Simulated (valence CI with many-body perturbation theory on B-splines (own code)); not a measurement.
# Db73+: magnetic and hyperfine properties of the levels

Computed by valence CI with perturbative core correlation (CI+MBPT): four valence electrons over a frozen Dirac-Fock core [Ar] 3d10, radial functions for each j: 11 s, 11 p, 10 d, 8 f, 5 g, 2 h, with the one-electron correlation potential Σ1, the two-electron term Σ2, the three-electron term Σ3, Breit, model QED; selected CI, second order for the rest, scaled by the run's own slope (own B-spline code, finite nucleus).

The last digits are not significant, and no measured levels were compared; by estimate large intervals hold to a few tenths of a per cent, small ones and those within an open d or f shell to about a per cent. Among the levels kept, up to 610 cm⁻¹ of a level comes from second order outside the variational space, and about a tenth of that is noise between levels of different J, which matters for small intervals.

A/g_I is the dipole constant over the nuclear g factor μ/I (μ in nuclear magnetons, uniformly magnetised nucleus), B/Q the quadrupole constant per barn. Both hold the static response of the core; the bare values leave it out. Large factors of s and p1/2 electrons are usually good to 5 to 10 %; those of open d and f shells near neutrality can be off by tens of per cent, and small factors of p3/2, d and f electrons come from cancelling terms and can be off by a factor of two or in sign, in half-filled shells by more. B is blank for J = 1/2, where it vanishes, and for nearly pure S terms. Energies count from the lowest level. Levels with J = 0 are left out.

Levels are named by their leading jj configuration (3d3/2^4 stands for four electrons in 3d with j = 3/2), which in mixed levels can hold well under half, so a name can repeat and another be missing. Letters in brackets count levels of one name in rising energy.

| Level | E (× 10³ cm⁻¹) | g | A/g_I (MHz) | A/g_I bare | B/Q (MHz/b) | B/Q bare |
| --- | --- | --- | --- | --- | --- | --- |
| (4s^2 4p1/2 4p3/2) J=1 | 5210.5 | 1.490 | -1000000 | -982000 | 271000 | 265000 |
| (4s^2 4p1/2 4p3/2) J=2 | 5263.4 | 1.156 | 1470000 | 1430000 | 521000 | 509000 |
| (4s 4p1/2^2 4p3/2) J=2 | 6734.6 | 1.502 | 3410000 | 3320000 | 526000 | 514000 |
| (4s 4p1/2^2 4p3/2) J=1 | 6918.5 | 1.116 | -2860000 | -2800000 | 291000 | 284000 |
| (4s^2 4p1/2 4d3/2) J=2 | 7365.7 | 0.751 | 1390000 | 1360000 | 113000 | 112000 |
| (4s^2 4p1/2 4d3/2) J=1 | 7626.8 | 0.841 | -1240000 | -1200000 | 57900 | 57300 |
| (4s^2 4p1/2 4d5/2) J=2 | 8498.3 | 1.280 | -776000 | -756000 | 75400 | 74000 |
| (4s^2 4p1/2 4d5/2) J=3 | 8515.7 | 1.101 | 900000 | 881000 | 82600 | 81100 |
| (4s 4p1/2^2 4d3/2) J=1 | 8906.8 | 0.469 | -3100000 | -3020000 | 50800 | 50400 |
| (4s 4p1/2^2 4d3/2) J=2 | 8962.6 | 1.106 | 3320000 | 3240000 | 99200 | 98400 |
| (4s 4p1/2^2 4d5/2) J=3 | 10004 | 1.329 | 2180000 | 2130000 | 82400 | 80800 |
| (4s 4p1/2^2 4d5/2) J=2 | 10112 | 1.038 | -2090000 | -2030000 | 66600 | 65400 |
| (4s^2 4p3/2^2) J=2 | 10515 | 1.312 | 221000 | 212000 | 18700 | 18300 |
| (4s^2 4p1/2 4f5/2) J=3 | 10779 | 0.813 | 881000 | 863000 | 30600 | 27400 |
| (4s^2 4p1/2 4f5/2) J=2 | 10873 | 0.882 | -820000 | -797000 | 19500 | 17100 |
| (4s^2 4p1/2 4f7/2) J=3 | 11151 | 1.193 | -596000 | -580000 | 20500 | 15900 |
| (4s^2 4p1/2 4f7/2) J=4 | 11156 | 1.073 | 659000 | 646000 | 18500 | 13300 |
| (4s 4p1/2 4p3/2^2) J=2 [a] | 11873 | 1.548 | 1970000 | 1920000 | 66000 | 64500 |
| (4s 4p1/2 4p3/2^2) J=3 | 11995 | 1.314 | 3140000 | 3060000 | 6490 | 6450 |
| (4s 4p1/2 4p3/2^2) J=1 [a] | 12179 | 1.302 | 3090000 | 3010000 | -371000 | -363000 |
| (4s 4p1/2 4p3/2^2) J=2 [b] | 12181 | 1.067 | -30300 | -31800 | -33900 | -33400 |
| (4s 4p1/2 4p3/2^2) J=1 [b] | 12211 | 1.330 | 1730000 | 1690000 | 308000 | 301000 |
| (4s 4p1/2^2 4f5/2) J=2 | 12335 | 0.664 | -2050000 | -1990000 | 10400 | 8180 |
| (4s 4p1/2^2 4f5/2) J=3 | 12354 | 1.054 | 2170000 | 2120000 | 16700 | 13800 |
| (4s 4p1/2^2 4f7/2) J=4 | 12671 | 1.246 | 1640000 | 1600000 | 6880 | 1940 |
| (4s 4p1/2^2 4f7/2) J=3 | 12723 | 1.012 | -1570000 | -1530000 | 6670 | 2290 |
| (4s^2 4p3/2 4d3/2) J=2 | 12797 | 1.050 | 102000 | 99200 | -13800 | -13500 |
| (4s^2 4p3/2 4d3/2) J=3 | 12813 | 1.069 | 203000 | 198000 | 624000 | 612000 |
| (4s^2 4p3/2 4d3/2) J=1 | 12823 | 1.085 | 228000 | 223000 | -257000 | -252000 |
| (4s^2 4p3/2 4d5/2) J=4 | 13656 | 1.239 | 117000 | 114000 | 647000 | 632000 |
| (4p1/2^2 4p3/2^2) J=2 | 13699 | 1.303 | 342000 | 330000 | 25100 | 24600 |
| (4s^2 4p3/2 4d5/2) J=2 | 13733 | 1.215 | 72000 | 71700 | -356000 | -348000 |
| (4s^2 4p3/2 4d5/2) J=3 | 13878 | 1.213 | 126000 | 124000 | -46700 | -45200 |
| (4s^2 4p3/2 4d5/2) J=1 | 13926 | 1.071 | -53100 | -46100 | 84100 | 82400 |
| (4s 4p1/2 4p3/2 4d3/2) J=1 [a] | 13992 | 1.104 | 1140000 | 1110000 | -250000 | -244000 |

Time and hardware: the run behind this took 2.5 min (wall time) on one thread of Arm Neoverse V1. The host was shared with other jobs.
